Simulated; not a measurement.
Reactions of C4H9FGeSi (`[CH3][GeH2][C]#C[SiH](C)F`).

Computed with an electronic-structure code on PBE0-D4/def2-TZVP structures; ΔE is electronic, products minus reactants. CCSD(T)/CBS adds triple-zeta CCSD(T) − MP2 to the extrapolated MP2 energy (def2 sets, frozen cores). This one scheme is used for every species. Functionals use def2-TZVPP. For Ge outer-core shells are correlated without core-valence functions, which leaves a few kJ/mol of doubt a bond. Scalar relativity is left out up to krypton. Each species was taken in one conformer, which may not be the lowest.

```json
{"reaction": "`[CH3][GeH2][C]#C[SiH](C)F` + `N[SiH](O)O` → `C[SiH](F)N[SiH](O)O` + `C#[C][GeH2][CH3]`", "PBE-D4 (eV)": "-0.32"}
{"reaction": "`[CH3][GeH2][C]#C[SiH](C)F` + H₂S → `C[SiH](F)S` + `C#[C][GeH2][CH3]`", "PBE-D4 (eV)": "-0.26"}
{"reaction": "`[CH3][GeH2][C]#C[SiH](C)F` + `N[SiH](Cl)Cl` → `C[SiH](F)N[SiH](Cl)Cl` + `C#[C][GeH2][CH3]`", "PBE-D4 (eV)": "-0.29"}
{"reaction": "`[CH3][GeH2][C]#C[SiH](C)F` + `N[SiH3]` → `C[SiH](F)N[SiH3]` + `C#[C][GeH2][CH3]`", "PBE-D4 (eV)": "-0.31"}
```

(1) Give the CCSD(T)/CBS values in the same order. (Estimate.)

Largest T1 diagnostic: 0.012, for `C#[C][GeH2][CH3]`.

Answers

(1) The program gave: -0.38, -0.23, -0.36, -0.39 eV.

Wall-clock times of runs on species here: PBE0-D4/def2-TZVP vibrational analysis (7 runs), 2.9 s to 5.2 min each. They ran on 2 to 4 threads of various AMD EPYC and Arm Neoverse processors (where recorded), plus one NVIDIA H100 GPU for one of the runs. Some shared hosts and GPUs; development build.
